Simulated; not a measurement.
Si(vinyl)(NCO)3 (C₅H₃N₃O₃Si) was relaxed with PBE-D4 (def2-SVP) in these states: charge +1 doublet, neutral singlet. The geometries follow in no particular order.

A:

| atom | x (Å) | y (Å) | z (Å) |
| --- | --- | --- | --- |
| Si1 | 0.267 | -0.114 | 0.032 |
| C2 | -0.338 | 1.568 | -0.451 |
| C3 | -1.645 | 1.884 | -0.540 |
| H4 | 0.419 | 2.343 | -0.671 |
| H5 | -2.435 | 1.142 | -0.330 |
| H6 | -1.984 | 2.894 | -0.827 |
| N7 | 1.210 | -0.046 | 1.468 |
| C8 | 1.826 | 0.087 | 2.501 |
| O9 | 2.431 | 0.212 | 3.507 |
| N10 | 1.265 | -0.790 | -1.193 |
| C11 | 1.931 | -1.274 | -2.080 |
| O12 | 2.585 | -1.741 | -2.944 |
| N13 | -1.073 | -1.159 | 0.299 |
| C14 | -1.842 | -2.070 | 0.513 |
| O15 | -2.616 | -2.936 | 0.718 |

B:

```xyz
15

Si    0.166   -0.037    0.222
C     0.557    0.134   -1.580
C    -0.398    0.285   -2.559
H     1.621    0.105   -1.882
H    -1.472    0.347   -2.315
H    -0.124    0.345   -3.627
N     0.957    1.203    1.101
C     1.516    2.072    1.748
O     2.052    2.911    2.363
N     0.681   -1.567    0.793
C     1.011   -2.650    1.245
O     1.332   -3.693    1.669
N    -1.526    0.096    0.475
C    -2.645    0.182    0.960
O    -3.730    0.267    1.389
```

**Question.** Judge from the bond lengths which geometry belongs to which state (an estimate).

**Answer.** A is the neutral singlet (C2–C3 1.348 Å, N13–C14 1.212 Å, C14–O15 1.180 Å); B is the charge +1 doublet (C2–C3 1.376 Å, N13–C14 1.222 Å, C14–O15 1.170 Å).

At PBE-D4/def2-SVP the gap within one spin of the relaxed charge 1 doublet nearly closes, so an electron or hole may be smeared out by delocalisation error.

Time and hardware: of two timed runs behind this (PBE-D4/def2-SVP relaxation; inputs of 15 atoms), the shorter needed 32 s of wall time and the longer 35 s, on one NVIDIA H100 GPU, with 2 threads of AMD EPYC 7R13. Launch command: `dft run in.yaml --threads 2 --pin off --events-out ev --progress --plain --max-ram 32768MiB --backend cuda --devices 0, --max-vram 18GiB`. The hosts and some GPUs were shared, and the program was a development build.
